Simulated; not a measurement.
Dispersion coefficients C6 (hartree bohr^6) between ground-configuration atoms and ions, from the Casimir-Polder integral (3/pi) of alpha_A(iw) alpha_B(iw). Method: scalar-relativistic Kohn-Sham, LDA (Slater exchange, Perdew-Wang correlation), spin-polarised, spherical densities, finite nucleus; open shells are filled with parallel spins first (spin-orbit coupling, left out, can overturn this in heavy ions); Fermi nuclear charge, rms radius of each element as measured or else 0.836 A^(1/3) + 0.57 fm; computed with a radial shooting solver on a logarithmic mesh with Libxc functionals. Response by self-consistent Sternheimer equations with the Hartree and adiabatic LDA kernel, the relativistic mass of each level held fixed and spin-orbit coupling left out. For heavy and open-shell atoms this level of theory can miss by tens of per cent.

\begin{tabular}{lrrrrrrrr}
C6 & Bi+ & I3+ & Mg & Es & Ne & Db & Ti2+ & Fm+ \\ \hline
Bi+ & 250.9 &  &  &  &  &  &  &  \\
I3+ & 115.9 & 55.85 &  &  &  &  &  &  \\
Mg & 345.1 & 142.7 & 618.3 &  &  &  &  &  \\
Es & 578.7 & 246.4 & 987.7 & 1597 &  &  &  &  \\
Ne & 40.65 & 20.13 & 46.76 & 82.68 & 7.409 &  &  &  \\
Db & 477.9 & 210.1 & 749.6 & 1226 & 71.62 & 969.8 &  &  \\
Ti2+ & 60.82 & 29.56 & 74.06 & 128.9 & 10.77 & 109.8 & 15.77 &  \\
Fm+ & 304.8 & 136.2 & 464.9 & 766.8 & 47.11 & 610.0 & 71.66 & 386.6 \\
\end{tabular}

Static polarisabilities (bohr^3): Bi+ ([Hg] 6p2) 27.21, I3+ ([Kr] 4d10 5s2 5p2) 9.848, Mg ([Ne] 3s2) 71.01, Es ([Rn] 5f11 7s2) 113.6, Ne ([Ne]) 3.057, Db ([Rn] 5f14 6d3 7s2) 75.78, Ti2+ ([Ar] 3d2) 5.271, Fm+ ([Rn] 5f12 7s1) 45.16. The combination rule 2 Ca Cb / ((alpha_b/alpha_a) Ca + (alpha_a/alpha_b) Cb) gives 121.6 for Es-Ti2+, against 128.9 from the integral.

Time and hardware: 8 timed runs behind this took 0.5 to 12 s of wall time each (median 3.5 s), on one thread (processor not recorded).
